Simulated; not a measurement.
Species: F₃, charge -1, multiplicity 1. It need not be the lowest isomer of its formula. 
Structure (B3LYP-D3(BJ)/def2-TZVP minimum search):
```
F
F 1 1.7282
F 1 1.7282 2 180.00
```
Charge -1, spin multiplicity 1.

### Question
Give the harmonic wavenumbers at B3LYP-D3(BJ)/def2-TZVP (finite differences of forces, unscaled).

### Answer
277, 277, 444, 478 cm⁻¹. Zero-point energy 2.1 kcal/mol.

### Question
From these and the geometry, give the ideal-gas thermochemistry at 298.15 K and 1 atm (rigid rotor, harmonic oscillator).

### Answer
Point group D∞h, rotational symmetry number 2. Rotational constants 4.453, 4.453 GHz. S(trans) 38.04, S(rot) 15.00, S(vib) 4.64, S(elec, spin only) 0.00, S 57.7 cal/(mol K). H(298) - H(0) 2.96 kcal/mol; G - E(el) -12.1 kcal/mol.
